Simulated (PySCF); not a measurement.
C3H4BFO, SMILES C=C=CB(O)F. Atoms are numbered in the order given.

```xyz
10

C     -0.1516     2.6846     0.0000
C      0.3701     1.4870     0.0000
C      0.8682     0.2681     0.0000
B     -0.0455    -0.9980     0.0000
O      0.4305    -2.2660     0.0000
F     -1.3703    -0.8641     0.0000
H     -0.3809     3.2025     0.9374
H     -0.3809     3.2025    -0.9374
H      1.9637     0.1684     0.0000
H      1.3933    -2.3163     0.0000
```

The structure is a stationary point at B3LYP-D3(BJ)/def2-SVP. This is a generated structure with no PubChem entry under its InChIKey; it may be hypothetical. Other conformers were not sampled.

The numbers are results of PBE/def2-TZVP (PySCF), not measurements.

Atomic charges (e):

| atom | Löwdin | meta-Löwdin | IAO | Mulliken |
|---|---|---|---|---|
| C1 | -0.20 | -0.32 | -0.38 | -0.29 |
| C2 | -0.03 | ___ | 0.11 | 0.08 |
| C3 | -0.11 | -0.31 | -0.39 | -0.31 |
| B4 | -0.91 | ___ | 0.58 | 0.38 |
| O5 | 0.23 | -0.48 | -0.52 | -0.35 |
| F6 | 0.35 | ___ | -0.31 | -0.22 |
| H7 | 0.15 | 0.15 | 0.18 | 0.15 |
| H8 | 0.15 | 0.15 | 0.18 | 0.15 |
| H9 | 0.17 | ___ | 0.17 | 0.11 |
| H10 | 0.21 | 0.36 | 0.38 | 0.32 |

### Question
Fill in the missing entries. (An estimate is asked for; the answer gives what the named calculation found.)

### Answer

- C2, meta-Löwdin: 0.10
- B4, meta-Löwdin: 0.49
- F6, meta-Löwdin: -0.28
- H9, meta-Löwdin: 0.14

Computed Mayer and Wiberg (Löwdin basis) orders of the bonds:
| bond | Mayer | Wiberg |
|---|---|---|
| C1–C2 | 1.96 | 2.18 |
| C2–C3 | 1.85 | 1.96 |
| C3–B4 | 1.01 | 1.19 |
| B4–O5 | 1.38 | 2.03 |
| B4–F6 | 1.21 | 2.07 |
| C1–H7 | 0.92 | 0.86 |
| C1–H8 | 0.92 | 0.86 |
| C3–H9 | 0.88 | 0.78 |
| O5–H10 | 0.88 | 0.94 |
